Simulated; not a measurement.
Species: a nucleus of charge 95.5 with 95 electrons. Configuration: [Rn] 5f7 7s2. Method: scalar-relativistic Kohn-Sham, r2SCAN, spin-unpolarised, spherical densities, finite nucleus; meta-GGA in the generalised Kohn-Sham scheme; Fermi nuclear charge, rms radius 5.9048 fm; computed with a radial shooting solver on a logarithmic mesh with Libxc functionals.

Normalised radial functions P(r) = r R(r), r in bohr:

| r | 5s |
|---|---|
| 0.002579 | 0.2716 |
| 0.004168 | 0.3060 |
| 0.006736 | 0.2830 |
| 0.01089 | 0.1465 |
| 0.01759 | -0.1316 |
| 0.02821 | -0.4184 |
| 0.04558 | -0.3362 |
| 0.07367 | 0.3353 |
| 0.119 | 0.5585 |
| 0.1924 | -0.6034 |
| 0.3084 | -0.4999 |
| 0.4985 | 1.3527 |
| 0.8056 | 1.0786 |
| 1.302 | 0.1566 |
| 2.104 | 0.0036 |
| 3.4 | 0.0000 |
| 5.451 | 0.0000 |
| 8.809 | 0.0000 |

5s: eigenvalue -371.44 eV, 4 radial nodes at r = 0.0144, 0.0598, 0.155, 0.351 bohr, <r> = 0.622 bohr, 90 % of the charge inside 0.876 bohr.

Timing: the calculation behind this needed 0.15 s of wall time on one thread (processor not recorded).
